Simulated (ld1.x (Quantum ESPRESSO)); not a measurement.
## Np: from the effect back to the setting (TM)

Base potential:

ld1.x (Quantum ESPRESSO) 7.5 input, shortened:

```
&input
   title='Np', zed=93., rel=1, dft='PBESOL', iswitch=3,
   config='[Rn] 5f4 6d2 7s1 7p0'
 /
 &inputp
   pseudotype=2, tm=.true., lloc=-2, rcloc=3.30,
   nlcc=.false.
 /
4
7S  1  0   1.00   0.00  2.75  2.75  0.0
6P  2  1   6.00   0.00  2.45  2.45  0.0
6D  3  2   2.00   0.00  3.85  3.85  0.0
5F  4  3   4.00   0.00  1.65  1.65  0.0
 &test
   configts(1)='5f4 6p6 6d2 7s1 7p0'
 /
```

Cutoffs, loose and tight: the cutoffs (Ry, on a coarse ladder) from which the occupation-weighted sum of valence levels, in a spherical-Bessel basis at the reference potential, stays within 10 and 1 mRy of its value at 400 Ry. They do not see the model core or the augmentation charge, which bear on the density cutoff. Test errors are all-electron minus pseudo excitation energies from the reference, over the configurations 5f4 6p6 6d1 7s2 7p0; 5f4 6p6 6d1 7s1 7p0; 5f4 6p6 6d1 7s0 7p0; 5f4 6p6 6d1.5 7s1.5 7p0; 5f4 6p6 6d0 7s2 7p1; 5f5 6p6 6d1 7s0 7p0; 5f4 6p5 6d1 7s2 7p0; variants that change the core or the reference have their own tests.

Only the f radius is moved:

```
f radius (bohr)  cutoff, loose  cutoff, tight  bound ghosts  largest test error (meV)
           1.18         140 Ry         160 Ry          none                      -254
           1.36         120 Ry         140 Ry          none                      -250
           1.58         100 Ry         120 Ry          none                      -239
           2.24          70 Ry          80 Ry          none                      -148
            2.5          60 Ry          70 Ry          none                      -107
```

Q: One more run gave cutoff, loose: 90 Ry; cutoff, tight: 100 Ry; bound ghosts: none; largest test error (meV): -216. Which value of the f radius was used?

A: 1.86 bohr. The loose cutoff moves one way along this sweep, from 140 Ry at 1.18 to 60 Ry at 2.5 bohr, which places the run between 1.58 and 2.24 bohr.

Run times: 7 timed runs behind this needed 3.8 s of wall time each, on one thread (processor not recorded).
